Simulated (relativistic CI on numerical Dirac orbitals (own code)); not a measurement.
## Energy levels of Fl LXXIV

These numbers are calculated, not measured: Dirac-Coulomb-Breit CI, KLI orbitals optimised for each configuration, QED by a radiative potential, unscaled Slater integrals (own radial code, finite nucleus).

Configurations in the expansion (outside the closed core [Ar] 3d10): 4s2 4p6 4d5, 4s2 4p6 4d4 4f, 4s2 4p5 4d6, 4s 4p6 4d5 4f, 4p6 4d7, 4p5 4d8, 4s2 4p6 4d3 5s2, 4s2 4p6 4d2 4f 5s2, 4s 4p6 4d3 4f 5s2. Double excitations out of closed p, d and f shells are left out; levels of such configurations are missing from the list, as are those of other unlisted configurations, and high levels can miss mixing partners.

The lowest level is 4s2 4p6 4d5 2D_5/2, with 29 % of that term; Hund's rules for 4s2 4p6 4d5 give 6S with J = 5/2, of which the calculation keeps J, while another term leads.

| No. | Configuration | Term | J | E (eV) | % | Next component (%) | Landé g | Lifetime (s) |
| --- | --- | --- | --- | --- | --- | --- | --- | --- |
| 1 | 4s2 4p6 4d5 | 2D | 5/2 | 0.000 | 29 | 21 2F | 1.208 |  |
| 2 | 4s2 4p6 4d5 | 6S | 5/2 | 160.705 | 27 | 26 4P | 1.304 | 1.67e-08 |
| 3 | 4s2 4p6 4d5 | 4G | 7/2 | 168.997 | 28 | 26 2F | 1.166 | 3.94e-08 |
| 4 | 4s2 4p6 4d5 | 2H | 11/2 | 170.267 | 48 | 26 4G | 1.082 |  |
| 5 | 4s2 4p6 4d5 | 4D | 3/2 | 170.614 | 36 | 25 4P | 1.093 | 1.97e-08 |
| 6 | 4s2 4p6 4d5 | 2G | 9/2 | 174.649 | 39 | 23 4F | 1.121 | 1.44e-05 |
| 7 | 4s2 4p6 4d5 | 2D | 5/2 | 177.955 | 44 | 22 2F | 1.113 | 1.53e-06 |
| 8 | 4s2 4p6 4d5 | 2F | 7/2 | 180.758 | 40 | 39 2G | 1.047 | 9.76e-07 |
| 9 | 4s2 4p6 4d5 | 2S | 1/2 | 182.249 | 38 | 29 4P | 1.665 | 4.57e-06 |
| 10 | 4s2 4p6 4d5 | 2D | 3/2 | 195.788 | 69 | 14 4F | 0.813 | 4.09e-07 |
| 11 | 4s2 4p6 4d5 | 6S | 5/2 | 328.603 | 41 | 26 4G | 1.345 | 9.48e-09 |
| 12 | 4s2 4p6 4d5 | 4D | 7/2 | 335.780 | 52 | 43 4G | 1.204 | 1.59e-08 |
| 13 | 4s2 4p6 4d5 | 4G | 11/2 | 336.236 | 52 | 48 2I | 1.091 | 2.38e-08 |
| 14 | 4s2 4p6 4d5 | 4G | 9/2 | 337.656 | 66 | 34 2G | 1.138 | 2.37e-08 |
| 15 | 4s2 4p6 4d5 | 2I | 13/2 | 340.395 | 100 |  | 1.063 | 1.24e-07 |
| 16 | 4s2 4p6 4d5 | 4D | 1/2 | 341.437 | 80 | 20 2S | 0.391 | 1.27e-08 |
| 17 | 4s2 4p6 4d5 | 4P | 3/2 | 342.650 | 54 | 36 4F | 1.149 | 1.06e-08 |
| 18 | 4s2 4p6 4d5 | 2F | 5/2 | 343.217 | 42 | 34 4D | 1.017 | 1.79e-08 |
| 19 | 4s2 4p6 4d5 | 2H | 9/2 | 347.434 | 53 | 47 4F | 1.095 | 1.74e-08 |
| 20 | 4s2 4p6 4d5 | 2G | 7/2 | 349.280 | 61 | 36 2F | 0.979 | 5.12e-08 |
| 21 | 4s2 4p6 4d5 | 4F | 5/2 | 350.540 | 66 | 27 2D | 1.048 | 1.51e-08 |
| 22 | 4s2 4p6 4d5 | 2D | 3/2 | 350.587 | 81 | 19 4D | 0.864 | 3.96e-08 |
| 23 | 4s2 4p6 4d5 | 4P | 1/2 | 355.613 | 52 | 46 2P | 1.726 | 2.29e-08 |
| 24 | 4s2 4p6 4d5 | 2G | 7/2 | 355.905 | 50 | 30 2F | 1.021 | 3.33e-08 |
| 25 | 4s2 4p6 4d5 | 2G | 9/2 | 362.478 | 82 | 9 4F | 1.100 | 6.19e-08 |
| 26 | 4s2 4p6 4d4 4f | 4G° | 5/2 | 371.738 | 29 | 25 2F° | 0.835 | 4.94e-11 |
| 27 | 4s2 4p6 4d5 | 2P | 3/2 | 373.427 | 74 | 23 2D | 1.172 | 5.95e-08 |
| 28 | 4s2 4p6 4d5 | 2D | 5/2 | 377.273 | 84 | 9 2F | 1.170 | 4.24e-08 |
| 29 | 4s2 4p6 4d4 4f | 2F° | 7/2 | 437.602 | 19 | 17 4F° | 1.141 | 2.21e-12 |
| 30 | 4s2 4p5 4d6 | 4G° | 11/2 | 491.564 | 44 | 24 6F° | 1.242 | 2.23e-11 |
| 31 | 4s2 4p5 4d6 | 2D° | 5/2 | 497.268 | 32 | 22 4P° | 1.221 | 1.97e-11 |
| 32 | 4s2 4p5 4d6 | 4F° | 9/2 | 500.430 | 38 | 26 2G° | 1.225 | 1.97e-11 |
| 33 | 4s2 4p5 4d6 | 4D° | 7/2 | 501.270 | 32 | 24 2F° | 1.235 | 2.14e-12 |
| 34 | 4s2 4p6 4d5 | 4P | 5/2 | 505.594 | 31 | 24 2F | 1.269 | 7.06e-09 |
| 35 | 4s2 4p5 4d6 | 2P° | 1/2 | 507.985 | 43 | 21 4D° | 1.089 | 1.96e-11 |
| 36 | 4s2 4p6 4d5 | 2F | 7/2 | 513.182 | 28 | 25 4G | 1.172 | 1.00e-08 |
| 37 | 4s2 4p6 4d5 | 2H | 11/2 | 514.477 | 52 | 26 2I | 1.073 | 1.35e-08 |
| 38 | 4s2 4p6 4d5 | 4D | 3/2 | 515.047 | 34 | 25 2D | 1.041 | 8.10e-09 |
| 39 | 4s2 4p5 4d6 | 2D° | 5/2 | 515.139 | 18 | 13 2F° | 1.159 | 1.11e-12 |
| 40 | 4s2 4p5 4d6 | 4D° | 7/2 | 515.910 | 29 | 26 2F° | 1.200 | 2.56e-12 |
| 41 | 4s2 4p5 4d6 | 2P° | 3/2 | 518.755 | 19 | 17 2D° | 1.323 | 1.11e-12 |
| 42 | 4s2 4p6 4d5 | 2G | 9/2 | 519.263 | 45 | 21 4F | 1.115 | 1.40e-08 |
| 43 | 4s2 4p6 4d5 | 2D | 5/2 | 522.855 | 52 | 23 2F | 1.107 | 1.34e-08 |
| 44 | 4s2 4p5 4d6 | 2P° | 3/2 | 524.966 | 37 | 18 4P° | 1.310 | 1.86e-11 |
| 45 | 4s2 4p6 4d5 | 2G | 7/2 | 525.293 | 45 | 38 2F | 1.029 | 1.39e-08 |
| 46 | 4s2 4p6 4d5 | 2S | 1/2 | 528.916 | 40 | 33 2P | 1.502 | 1.39e-08 |
| 47 | 4s2 4p6 4d4 4f | 6H° | 5/2 | 533.704 | 23 | 21 4G° | 0.904 | 1.08e-11 |
| 48 | 4s2 4p6 4d4 4f | 4G° | 7/2 | 535.333 | 26 | 23 6H° | 0.939 | 5.29e-11 |
| 49 | 4s2 4p6 4d4 4f | 4F° | 3/2 | 536.154 | 39 | 22 6G° | 0.600 | 5.91e-11 |
| 50 | 4s2 4p6 4d4 4f | 2I° | 11/2 | 536.829 | 30 | 24 4K° | 0.943 | 4.90e-11 |
| 51 | 4s2 4p6 4d4 4f | 4I° | 9/2 | 539.856 | 26 | 25 2H° | 0.921 | 4.32e-11 |
| 52 | 4s2 4p6 4d5 | 2D | 3/2 | 541.937 | 72 | 14 2P | 0.836 | 1.25e-08 |
| 53 | 4s2 4p6 4d4 4f | 2G° | 7/2 | 543.506 | 25 | 17 4H° | 0.992 | 3.16e-11 |
| 54 | 4s2 4p6 4d4 4f | 2K° | 13/2 | 544.014 | 30 | 20 4L° | 0.971 | 9.42e-10 |
| 55 | 4s2 4p6 4d4 4f | 2F° | 5/2 | 544.047 | 29 | 18 4F° | 0.968 | 1.07e-10 |
| 56 | 4s2 4p6 4d4 4f | 2H° | 9/2 | 544.751 | 29 | 24 2G° | 1.019 | 5.67e-11 |
| 57 | 4s2 4p6 4d4 4f | 2D° | 3/2 | 548.342 | 25 | 19 4D° | 1.060 | 1.94e-11 |
| 58 | 4s2 4p6 4d4 4f | 4P° | 1/2 | 550.045 | 29 | 27 2P° | 1.562 | 2.72e-10 |
| 59 | 4s2 4p6 4d4 4f | 2G° | 7/2 | 552.203 | 25 | 23 4H° | 0.943 | 2.92e-11 |
| 60 | 4s2 4p6 4d4 4f | 2H° | 9/2 | 556.323 | 25 | 18 2G° | 1.019 | 2.33e-10 |
| 61 | 4s2 4p6 4d4 4f | 4G° | 5/2 | 559.027 | 28 | 22 2F° | 0.907 | 2.92e-11 |
| 62 | 4s2 4p6 4d4 4f | 2I° | 11/2 | 559.688 | 26 | 21 2H° | 1.003 | 1.00e-09 |
| 63 | 4s2 4p6 4d4 4f | 4F° | 3/2 | 561.010 | 33 | 25 2D° | 0.788 | 3.80e-10 |
| 64 | 4s2 4p6 4d4 4f | 4D° | 1/2 | 562.545 | 47 | 28 2P° | 0.250 | 3.07e-11 |
| 65 | 4s2 4p6 4d4 4f | 4F° | 9/2 | 590.320 | 24 | 23 4G° | 1.238 | 4.89e-11 |
| 66 | 4s2 4p6 4d4 4f | 2D° | 5/2 | 597.085 | 19 | 16 4P° | 1.256 | 3.49e-12 |
| 67 | 4s2 4p6 4d4 4f | 4D° | 7/2 | 597.453 | 20 | 17 2G° | 1.121 | 1.39e-13 |
| 68 | 4s2 4p6 4d4 4f | 4D° | 7/2 | 598.615 | 21 | 17 2F° | 1.166 | 1.74e-13 |
| 69 | 4s2 4p6 4d4 4f | 2K° | 15/2 | 600.259 | 31 | 29 4I° | 1.089 | 6.10e-08 |
| 70 | 4s2 4p6 4d4 4f | 2H° | 11/2 | 602.009 | 29 | 21 2I° | 1.065 | 5.19e-12 |

Energies count from the lowest computed level; ° marks odd parity; lifetimes are radiative, by E1, M1, E2, M2, E3 decay to levels of this space only; some are left blank where a channel outside the calculation adds to the decay or the decay crosses a small, uncertain gap.

The mean weight of the leading LS term, summed over parents, in these 70 levels is 41 %, and that of the leading jj configuration (from the same eigenvectors) 96 %, so jj coupling describes them better and the LS labels are nominal.

At this charge energies of transitions that change n are usually good to better than 1 %, and those within a shell (Δn = 0) to a few per cent.

LS names give the leading component of a level, which can be under half, so a name can repeat, a term be missing and a line seem to break the LS rules.

The run behind this took 2 s on one thread of Arm Neoverse N1. The host was shared, so the time is rough.
